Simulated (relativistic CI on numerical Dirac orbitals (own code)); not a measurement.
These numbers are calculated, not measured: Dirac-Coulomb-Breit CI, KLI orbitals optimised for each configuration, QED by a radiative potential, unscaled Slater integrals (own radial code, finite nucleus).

Configuration list (outside the closed core [Kr] 4d10): 4f14 5s2 5p2, 4f14 5s 5p3, 4f14 5s2 5p 5d, 4f14 5p4, 4f14 5s2 5d2, 4f14 5s2 5p 5f, 4f14 5s 5p2 5d, 4f14 5s2 5p 5g, 4f14 5s2 5f2, 4f14 5s 5p2 5f, 4f14 5p2 5d2, 4f12 5s2 5p4, 4f14 5s2 5d 5f, 4f14 5s 5p2 5g, 4f14 5p3 5d, 4f14 5s 5p 5d2, 4f13 5s2 5p3, 4f14 5s2 5p 6s, 4f14 5s2 5g2, 4f13 5s 5p4, 4f14 5s2 5d 6s, 4f14 5p2 5f2, 4f14 5s2 5d 5g, 4f14 5s2 5p 6p, 4f14 5p3 5f, 4f14 5s 5p 5d 5f, 4f14 5s2 5f 6s, 4f14 5p3 6s, 4f13 5s 5p3 5d, 4f14 5s 5p 5d 6s, 4f13 5s2 5p 5d2, 4f14 5s 5p2 6s, 4f14 5p2 5g2, 4f14 5s2 5p 6d, 4f13 5s2 5p2 5d, 4f14 5s2 5f 5g. Levels of other configurations are missing.

At this charge energies of transitions that change n are usually good to better than 1 %, and those within a shell (Δn = 0) to a few per cent.

Outline of the computed level scheme of Bh XLIV. Lowest level of each configuration: 4f14 5s2 5p2 3P_0 at 0.000 eV; 4f14 5s 5p3 3P°_2 at 293.971 eV; 4f14 5s2 5p 5d 3F°_2 at 346.650 eV; 4f14 5s 5p2 5d 3D_1 at 448.218 eV; 4f14 5s2 5p 5f 3G_3 at 573.882 eV; 4f13 5s2 5p3 3G_5 at 602.280 eV; 4f14 5p4 3P_2 at 603.414 eV.

Some strong electric-dipole decays among the lowest 45 levels: 4f14 5s2 5p 5d 3D°_1 → 4f14 5s2 5p2 3P_0 (6.4e+12 s⁻¹); 4f14 5s2 5p 5d 3P°_0 → 4f14 5s2 5p2 3P_1 (4.5e+12 s⁻¹); 4f14 5s2 5p 5d 3F°_3 → 4f14 5s2 5p2 1D_2 (4.1e+12 s⁻¹); 4f14 5s2 5p 5d 3P°_1 → 4f14 5s2 5p2 3P_1 (4.0e+12 s⁻¹); 4f14 5s 5p3 1D°_2 → 4f14 5s2 5p2 1D_2 (3.1e+12 s⁻¹); 4f14 5s2 5p 5d 3D°_2 → 4f14 5s2 5p2 1D_2 (3.0e+12 s⁻¹); 4f14 5s 5p3 3S°_1 → 4f14 5s2 5p2 1D_2 (2.5e+12 s⁻¹); 4f14 5p4 1S_0 → 4f14 5s 5p3 3D°_1 (2.4e+12 s⁻¹).

LS names give the leading component of a level, which can be under half, so a name can repeat, a term be missing and a line seem to break the LS rules.

Cost: the run behind this took 3.2 s of wall time on one thread (processor not recorded).
